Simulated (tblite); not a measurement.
Parent: `[CH:1]#[C:2][CH2:3][Si:4]([F:5])([PH2:6])[PH2:7]` with C2–C3–Si4–F5 173°, C3–Si4–P6–H -147° and -54°, C3–Si4–P7–H 158° and 65°, C3H7FP2Si.

The geometries are computed with GFN2-xTB (gas phase). One conformer each, not checked by frequencies here.

```json
{"coordinate of the parent": "C1≡C2", "value": "1.197 Å"}
{"coordinate of the parent": "C2–C3", "value": "1.440 Å"}
{"coordinate of the parent": "C3–Si4", "value": "1.921 Å"}
{"coordinate of the parent": "Si4–F5", "value": "1.628 Å"}
{"coordinate of the parent": "Si4–P6", "value": "2.260 Å"}
{"coordinate of the parent": "Si4–P7", "value": "2.260 Å"}
{"coordinate of the parent": "C1–C2–C3", "value": "177.4°"}
{"coordinate of the parent": "C2–C3–Si4", "value": "111.7°"}
{"coordinate of the parent": "C3–Si4–F5", "value": "104.2°"}
{"coordinate of the parent": "C3–Si4–P6", "value": "109.3°"}
{"coordinate of the parent": "C3–Si4–P7", "value": "108.5°"}
{"coordinate of the parent": "F5–Si4–P6", "value": "105.1°"}
{"coordinate of the parent": "F5–Si4–P7", "value": "104.7°"}
{"coordinate of the parent": "P6–Si4–P7", "value": "123.3°"}
```

Question: How does the shared frame change in `[CH:1]#[C:2][C@H:3]([CH2:4][CH3:5])[Si:6]([F:7])([PH2:8])[PH2:9]` with C2–C3–C4–C5 62°, C2–C3–Si6–F7 -158°, C3–Si6–P8–H -177° and 91°, C3–Si6–P9–H 107° and 14°, C5H11FP2Si? Atoms pair as C1 = C1, C2 = C2, C3 = C3, Si4 = Si6, F5 = F7, P6 = P9, P7 = P8 (parent first).

Answer: 
```
   parent   relative  value in the relative  change
    C1≡C2      C1≡C2                1.198 Å  +0.001
    C2–C3      C2–C3                1.443 Å  +0.003
   C3–Si4     C3–Si6                1.929 Å  +0.008
   Si4–F5     Si6–F7                1.636 Å  +0.008
   Si4–P6     Si6–P9                2.252 Å  -0.008
   Si4–P7     Si6–P8                2.263 Å  +0.003
 C1–C2–C3   C1–C2–C3                 177.8°    +0.4
C2–C3–Si4  C2–C3–Si6                 110.0°    -1.7
C3–Si4–F5  C3–Si6–F7                 102.5°    -1.7
C3–Si4–P6  C3–Si6–P9                 114.0°    +4.7
C3–Si4–P7  C3–Si6–P8                 108.4°    -0.1
F5–Si4–P6  F7–Si6–P9                 104.4°    -0.7
F5–Si4–P7  F7–Si6–P8                 109.5°    +4.8
P6–Si4–P7  P9–Si6–P8                 116.8°    -6.5
```

Of the parent's bonds, C3–Si4, Si4–F5 and Si4–P6 change most and about equally (-0.008 to +0.008 Å). Bonds of the relative outside the shared frame: C3–C4 1.534, C4–C5 1.523 Å. Point group C1 → C1.

Question: How does the shared frame change in `[CH:1]#[C:2][C@@H:3]([CH2:4][F:5])[Si:6]([F:7])([PH2:8])[PH2:9]` with C2–C3–C4–F5 67°, C2–C3–Si6–F7 179°, C3–Si6–P8–H 61° and -32°, C3–Si6–P9–H -72° and -165°, C4H8F2P2Si? Atoms pair as C1 = C1, C2 = C2, C3 = C3, Si4 = Si6, F5 = F7, P6 = P9, P7 = P8 (parent first).

Answer: 
```
   parent   relative  value in the relative  change
    C1≡C2      C1≡C2                1.197 Å   0.000
    C2–C3      C2–C3                1.444 Å  +0.004
   C3–Si4     C3–Si6                1.940 Å  +0.019
   Si4–F5     Si6–F7                1.631 Å  +0.003
   Si4–P6     Si6–P9                2.254 Å  -0.006
   Si4–P7     Si6–P8                2.253 Å  -0.007
 C1–C2–C3   C1–C2–C3                 177.2°    -0.2
C2–C3–Si4  C2–C3–Si6                 110.5°    -1.2
C3–Si4–F5  C3–Si6–F7                 101.3°    -2.9
C3–Si4–P6  C3–Si6–P9                 105.2°    -4.1
C3–Si4–P7  C3–Si6–P8                 120.9°   +12.4
F5–Si4–P6  F7–Si6–P9                 105.4°    +0.3
F5–Si4–P7  F7–Si6–P8                 105.2°    +0.5
P6–Si4–P7  P9–Si6–P8                 116.8°    -6.5
```

Of the parent's bonds, C3–Si4 changes most (+0.019 Å). Bonds of the relative outside the shared frame: C3–C4 1.524, C4–F5 1.376 Å. Point group C1 → C1.

Question: How does the shared frame change in `[CH:1]#[C:2][C@@H:3]([CH2:4][CH:5]=[CH2:6])[Si:7]([F:8])([PH2:9])[PH2:10]` with C2–C3–C4–C5 -172°, C3–C4–C5–C6 112°, C2–C3–Si7–F8 156°, C3–Si7–P9–H -68° and -161°, C3–Si7–P10–H 69° and 162°, C6H11FP2Si? Atoms pair as C1 = C1, C2 = C2, C3 = C3, Si4 = Si7, F5 = F8, P6 = P9, P7 = P10 (parent first).

Answer: 
| parent | relative | value in the relative | change |
| --- | --- | --- | --- |
| C1≡C2 | C1≡C2 | 1.198 Å | +0.001 |
| C2–C3 | C2–C3 | 1.443 Å | +0.003 |
| C3–Si4 | C3–Si7 | 1.927 Å | +0.006 |
| Si4–F5 | Si7–F8 | 1.629 Å | +0.001 |
| Si4–P6 | Si7–P9 | 2.258 Å | -0.002 |
| Si4–P7 | Si7–P10 | 2.261 Å | +0.001 |
| C1–C2–C3 | C1–C2–C3 | 177.6° | +0.2 |
| C2–C3–Si4 | C2–C3–Si7 | 109.1° | -2.6 |
| C3–Si4–F5 | C3–Si7–F8 | 106.6° | +2.4 |
| C3–Si4–P6 | C3–Si7–P9 | 108.8° | -0.5 |
| C3–Si4–P7 | C3–Si7–P10 | 108.5° | 0.0 |
| F5–Si4–P6 | F8–Si7–P9 | 103.7° | -1.4 |
| F5–Si4–P7 | F8–Si7–P10 | 104.3° | -0.4 |
| P6–Si4–P7 | P9–Si7–P10 | 123.6° | +0.3 |

Of the parent's bonds, C3–Si4 changes most (+0.006 Å). Bonds of the relative outside the shared frame: C3–C4 1.539, C4–C5 1.494, C5=C6 1.319 Å. Point group C1 → C1.

Question: How does the shared frame change in `[CH:1]#[C:2][C@@H:3]([C:4]#[C:5][CH3:6])[Si:7]([F:8])([PH2:9])[PH2:10]` with C2–C3–Si7–F8 77°, C3–Si7–P9–H 25° and -68°, C3–Si7–P10–H 82° and 175°, C6H9FP2Si? Atoms pair as C1 = C1, C2 = C2, C3 = C3, Si4 = Si7, F5 = F8, P6 = P9, P7 = P10 (parent first).

Answer: 
```
   parent    relative  value in the relative  change
    C1≡C2       C1≡C2                1.198 Å  +0.001
    C2–C3       C2–C3                1.444 Å  +0.004
   C3–Si4      C3–Si7                1.944 Å  +0.023
   Si4–F5      Si7–F8                1.629 Å  +0.001
   Si4–P6      Si7–P9                2.258 Å  -0.002
   Si4–P7     Si7–P10                2.254 Å  -0.006
 C1–C2–C3    C1–C2–C3                 176.9°    -0.5
C2–C3–Si4   C2–C3–Si7                 110.6°    -1.1
C3–Si4–F5   C3–Si7–F8                 103.8°    -0.4
C3–Si4–P6   C3–Si7–P9                 115.0°    +5.7
C3–Si4–P7  C3–Si7–P10                 106.5°    -2.0
F5–Si4–P6   F8–Si7–P9                 104.6°    -0.5
F5–Si4–P7  F8–Si7–P10                 105.5°    +0.8
P6–Si4–P7  P9–Si7–P10                 119.8°    -3.5
```

Of the parent's bonds, C3–Si4 changes most (+0.023 Å). Bonds of the relative outside the shared frame: C3–C4 1.450, C4≡C5 1.199, C5–C6 1.447 Å. Point group C1 → C1.

Timing: 5 timed runs behind this (GFN2-xTB geometry optimisation; inputs of 14 to 21 atoms) took 1.4 to 3 s of wall time each (median 2.8 s), on one thread of Arm Neoverse N1 or Arm Neoverse V1. The hosts were shared with other jobs.
